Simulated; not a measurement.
Results of a calculation; reference values are marked as such.
Charge is removed step by step from the 6p down level of U3+, starting from [Hg] 5f3 6p(up 3, down 3). Level of theory: scalar-relativistic Kohn-Sham, PBEsol, spin-polarised, spherical densities, point nucleus; open shells are filled with parallel spins first (spin-orbit coupling, left out, can overturn this in heavy ions) (a radial shooting solver on a logarithmic mesh with Libxc functionals).

\begin{tabular}{lrrr}
removed (e) & E - E(0) (eV) & eigenvalue (eV) & E minus straight line (eV) \\ \hline
0 & 0.000 & -44.776 & 0.000 \\
0.25 & 11.531 & -47.557 & -1.054 \\
0.5 & 23.761 & -50.366 & -1.409 \\
0.75 & 36.695 & -53.198 & -1.060 \\
1 & 50.340 & -56.052 & 0.000 \\
\end{tabular}

Removing the whole electron costs 50.340 eV by Delta-SCF, against 44.776 eV from minus the eigenvalue at the starting occupation. Slater's transition state (half an electron removed) gives 50.366 eV. Integrating minus the eigenvalue over the occupation (Janak's theorem) gives 50.382 eV. In this scalar-relativistic scheme the density is built from large components alone, so the theorem holds only approximately. The mean slope of the eigenvalue, de/dn, is 11.3 eV per electron.

Cost: 5 timed runs behind this took 0.28 to 0.36 s of wall time each (median 0.28 s), on one thread (processor not recorded).
